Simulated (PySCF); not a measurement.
**Simulated absorption spectrum**

Compound: C7H8FOP.
SMILES: `C[P@@H](=O)c1ccc(F)cc1`

Method: TDDFT PBE0/def2-SVPD, vertical, gas phase, core orbitals frozen in the response (PySCF). One conformer (not necessarily the lowest) at the PBE0-D3(BJ)/def2-SVP geometry, without solvent, vibrations or thermal averaging. Torsions of this conformer, `[CH3:1][P@@H:2](=[O:3])[c:4]1[cH:5][cH:6][c:7]([F:8])[cH:9][cH:10]1`: C1–P2–C4–C5 -124°.

Computed states:

| state | E (eV) | f |
| --- | --- | --- |
| S1 | 5.33 | 0.0047 |
| S2 | 5.73 | 0.0016 |
| S3 | 5.80 | 0.033 |
| S4 | 5.98 | 0.0064 |
| S5 | 6.01 | 0.026 |
| S6 | 6.12 | 0.054 |
| S7 | 6.83 | 0.412 |
| S8 | 6.93 | 0.625 |
| S9 | 7.16 | 0.065 |
| S10 | 7.22 | 0.015 |

Each state is given a Gaussian of 0.4 eV full width at half maximum, with ε(max) = 2.175×10⁸ f / Δν̃ (Δν̃ the width in cm⁻¹). The cross-section is σ = 3.8235×10⁻²¹ ε cm², given in Mb (10⁻¹⁸ cm²). The width is an assumption, not a result. The curve ends short of the highest state used, and states not computed would add to its high-energy end.

(1) What does the envelope look like, and where are its maxima?

(2) Coming from long wavelengths, where does ε first pass 100 L mol⁻¹ cm⁻¹?

(3) Does any computed singlet lie in the visible range?

(4) On this curve, what absorbance would a 10⁻⁴ mol/L sample give at 193 nm over a 1 cm path?

Answers

(1) 
E (eV), σ (Mb) and a bar:
```
     4.73       0.00 
     4.81       0.01 
     4.89       0.04 
     4.98       0.15 
     5.06       0.35 
     5.14       0.66 
     5.22       1.02 
     5.30       1.32 
     5.39       1.64 #
     5.47       2.28 #
     5.55       3.82 #
     5.63       6.59 ##
     5.72      10.97 ####
     5.80      15.34 ######
     5.88      19.51 #######
     5.96      22.74 #########
     6.05      23.83 #########
     6.13      21.52 ########
     6.21      16.59 ######
     6.29      11.23 ####
     6.37       8.75 ###
     6.46      15.16 ######
     6.54      36.56 ##############
     6.62      80.05 ##############################
```

Maxima: 206 nm (6.03 eV), ε about 6300, made up of S3 (14%), S5 (27%) and S6 (51%) (ε in L mol⁻¹ cm⁻¹; maxima over ε = 5, shares over 10%). At its high-energy end, 6.62 eV, the curve is still rising (ε about 21000, from S7 and S8).

(2) At about 245 nm (5.07 eV), 0.26 eV below S1.

(3) No computed singlet lies in the visible range (380 to 750 nm); the lowest, at 233 nm, stands 2.07 eV above its violet end (3.26 eV).

(4) 193 nm is 6.424 eV, where ε is about 2900 L mol⁻¹ cm⁻¹, so A = ε c l ≈ 0.29 (Beer–Lambert, with the gas-phase spectrum and the assumed width).

Time: 8.4 min (with the writing of density and orbital grids); peak memory 1.2 GiB. Hardware: one thread, Arm Neoverse V1 (aarch64), no GPU, shared host with 32 logical CPUs at a one-minute load of 29.
